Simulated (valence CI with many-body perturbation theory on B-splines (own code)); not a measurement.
## From CI to CI+MBPT in Rg XL

Computed by relativistic CI+MBPT: four valence electrons over a frozen Dirac-Fock core [Xe] 4f14, radial functions for each j: 9 s, 9 p, 10 d, 8 f, 5 g, 3 h, 1 i, with the one-electron correlation potential Σ1, the two-electron term Σ2, the three-electron term Σ3, Breit, model QED; selected CI, second order for the rest (own B-spline code, finite nucleus).

The last digits are not significant, and no measured levels were compared; by estimate large intervals hold to a few tenths of a per cent, small ones and those within an open d or f shell to about a per cent. The list stops below the first excitations out of the core. Only levels of the ground parity were solved; by the run's estimate the other parity begins above the list, which can be wrong where configurations are misplaced. The start configuration was taken from a lighter ion of the sequence.

Each rung adds one term. CI alone is the Dirac-Coulomb CI over the frozen core; QED comes last and gives the full result, which names the levels. Energies are above (5d3/2^4) J=0 on the same rung, in cm⁻¹.

Levels are named by their leading jj configuration (3d3/2^4 stands for four electrons in 3d with j = 3/2), which in mixed levels can hold well under half, so a name can repeat and another be missing. Letters in brackets count levels of one name in rising energy.

```tsv
Level	CI alone	Σ1	Σ2	Σ3	Breit	QED	Full
(5d3/2^3 5d5/2) J=1	281097	+2206	+999	+311	-4065	+642	281190
(5d3/2^3 5d5/2) J=4	317860	+2229	-1173	-118	-4572	+645	314871
(5d3/2^3 5d5/2) J=2	324284	+2252	-553	-111	-4318	+652	322206
(5d3/2^3 5d5/2) J=3	332856	+2250	-1413	-260	-4350	+649	329732
(5d3/2^2 5d5/2^2) J=2 [a]	584782	+4388	+1718	+227	-8106	+1278	584286
(5d3/2^2 5d5/2^2) J=0 [a]	585369	+4405	+2780	-30	-8019	+1284	585788
(5d3/2^2 5d5/2^2) J=4 [a]	597717	+4432	+599	+182	-8550	+1286	595668
(5d3/2^2 5d5/2^2) J=3 [a]	600489	+4432	+568	-55	-8351	+1287	598369
(5d3/2^2 5d5/2^2) J=5	614356	+4440	-922	-99	-8787	+1284	610272
(5d3/2^2 5d5/2^2) J=6	625631	+4456	-1866	+9	-9126	+1285	620389
(5d3/2^2 5d5/2^2) J=1	623171	+4443	+910	-253	-8234	+1290	621326
(5d3/2^2 5d5/2^2) J=3 [b]	631524	+4426	-235	-310	-8442	+1282	628246
(5d3/2^2 5d5/2^2) J=4 [b]	637498	+4451	-599	-687	-8712	+1287	633238
(5d3/2^2 5d5/2^2) J=2 [b]	638543	+4443	+202	-412	-8424	+1288	635639
(5d3/2^2 5d5/2^2) J=2 [c]	669043	+4432	+1607	-687	-8185	+1287	667498
(5d3/2^2 5d5/2^2) J=4 [c]	684825	+4456	-1606	-787	-8460	+1289	679717
(5d3/2^2 5d5/2^2) J=2 [d]	716955	+4481	-824	-1352	-8212	+1297	712343
(5d3/2^2 5d5/2^2) J=0 [b]	759544	+4509	+355	-1706	-7996	+1307	756013
(5d3/2 5d5/2^3) J=4 [a]	901733	+6613	+2669	-121	-12451	+1927	900370
(5d3/2 5d5/2^3) J=3 [a]	902971	+6599	+3199	-270	-12253	+1925	902171
(5d3/2 5d5/2^3) J=1 [a]	914732	+6595	+4101	-497	-12067	+1925	914789
(5d3/2 5d5/2^3) J=5	925118	+6641	+1153	-317	-12817	+1931	921710
(5d3/2 5d5/2^3) J=6	929071	+6651	+251	-191	-13069	+1930	924643
(5d3/2 5d5/2^3) J=2 [a]	940750	+6623	+3044	-541	-12324	+1930	939482
(5d3/2 5d5/2^3) J=3 [b]	947968	+6626	+2073	-919	-12464	+1929	945212
(5d3/2 5d5/2^3) J=0	965850	+6609	+1958	-1835	-12255	+1925	962251
(5d3/2 5d5/2^3) J=1 [b]	981873	+6625	+2152	-1205	-12006	+1929	979370
(5d3/2 5d5/2^3) J=3 [c]	984883	+6643	+1577	-1204	-12320	+1932	981509
(5d3/2 5d5/2^3) J=4 [b]	987741	+6632	+1577	-1203	-12494	+1928	984180
(5d3/2 5d5/2^3) J=2 [b]	994161	+6609	+1551	-1639	-12203	+1924	990402
```

The middle columns are the shifts that each term adds.

(1) How does the ionisation energy move along the ladder, and which term matters most?

Answers

(1) CI alone 1427.8, + Σ1 1430.5, + Σ2 1432.4, + Σ3 1432.4, + Breit 1431.1, + QED 1431.3 eV. The largest step is Σ1, 2.7 eV.

Run time: the calculation behind this took 2.3 min of wall time on one thread of Intel Xeon Platinum 8375C (Ice Lake). The host was shared, so the time is rough.
